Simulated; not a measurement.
Ionisation ladder of promethium, from Pm44+ to Pm60+. Each ion is in the ground configuration listed by NIST, and IE = E(next ion) - E(this ion), with E = 0 for the bare nucleus. Method: scalar-relativistic Kohn-Sham, exchange-only LDA, spin-polarised, spherical densities, point nucleus; open shells are filled with parallel spins first (spin-orbit coupling, left out, can overturn this in heavy ions); computed with a radial shooting solver on a logarithmic mesh with Libxc functionals.

| species | configuration | E (hartree) | IE, Delta-SCF (eV) | -e(HOMO) (eV) | HOMO | <r> HOMO (bohr) | IE, NIST (eV) | kind | error (eV) |
|---|---|---|---|---|---|---|---|---|---|
| Pm44+ | [Ne] 3s2 3p5 | -8270.3364 | 3655.8 | 3610.2 | 3p down | 0.233 | 3613 | theory | +42.8 |
| Pm45+ | [Ne] 3s2 3p4 | -8135.9877 | 3749.1 | 3704.3 | 3p down | 0.232 | 3718 | theory | +31.1 |
| Pm46+ | [Ne] 3s2 3p3 | -7998.2105 | 3872.1 | 3824.6 | 3p up | 0.230 | 3816 | theory | +56.1 |
| Pm47+ | [Ne] 3s2 3p2 | -7855.9140 | 3969.5 | 3922.2 | 3p up | 0.229 | 4056 | theory | -86.5 |
| Pm48+ | [Ne] 3s2 3p1 | -7710.0379 | 4065.6 | 4019.1 | 3p up | 0.228 | 4166 | theory | -100.4 |
| Pm49+ | [Ne] 3s2 | -7560.6300 | 4379.3 | 4338.6 | 3s | 0.234 | 4371 | theory | +8.3 |
| Pm50+ | [Ne] 3s1 | -7399.6931 | 4484.1 | 4442.9 | 3s up | 0.232 | 4476 | theory | +8.1 |
| Pm51+ | [Ne] | -7234.9058 | 10294.1 | 10166.5 | 2p | 0.0852 | 10115 | theory | +179.1 |
| Pm52+ | [He] 2s2 2p5 | -6856.6056 | 10555.5 | 10428.8 | 2p down | 0.0846 | 10378 | theory | +177.5 |
| Pm53+ | [He] 2s2 2p4 | -6468.6967 | 10812.2 | 10688.5 | 2p down | 0.0841 | 10671 | theory | +141.2 |
| Pm54+ | [He] 2s2 2p3 | -6071.3562 | 11163.6 | 11030.6 | 2p up | 0.0833 | 10942 | theory | +221.6 |
| Pm55+ | [He] 2s2 2p2 | -5661.1012 | 11434.5 | 11302.4 | 2p up | 0.0827 | 11819 | theory | -384.5 |
| Pm56+ | [He] 2s2 2p1 | -5240.8897 | 11700.5 | 11571.5 | 2p up | 0.0822 | 12136 | theory | -435.5 |
| Pm57+ | [He] 2s2 | -4810.9052 | 12542.7 | 12445.1 | 2s | 0.0941 | 12532 | theory | +10.7 |
| Pm58+ | [He] 2s1 | -4349.9695 | 12806.4 | 12707.1 | 2s up | 0.0936 | 12797.3 | theory | +9.1 |
| Pm59+ | [He] | -3879.3436 | 52221 | 51826 | 1s | 0.0231 | 52144.3 | theory | +77.1 |
| Pm60+ | 1s1 | -1960.2422 | 53341 | 52941 | 1s up | 0.0229 | 53346.3 | theory | -5.4 |

Reference values: NIST Atomic Spectra Database (exp. = measured, semi-emp. = semi-empirical, theory = theoretical value adopted there). The ionisation energy per charge of the ion left behind rises most, in proportion, at Pm59+ ([He]), from 217.06 to 870.36 eV. Open shells are spherical and high-spin; term and fine-structure splittings are not resolved. Spin-orbit splitting is averaged out at the scalar-relativistic level. Nuclear size, the Breit interaction and QED, all absent here, shift the 1s and 2s values of heavy ions.

Cost: 17 timed runs behind this needed 0.02 to 0.11 s of wall time each (median 0.07 s), on one thread (processor not recorded).
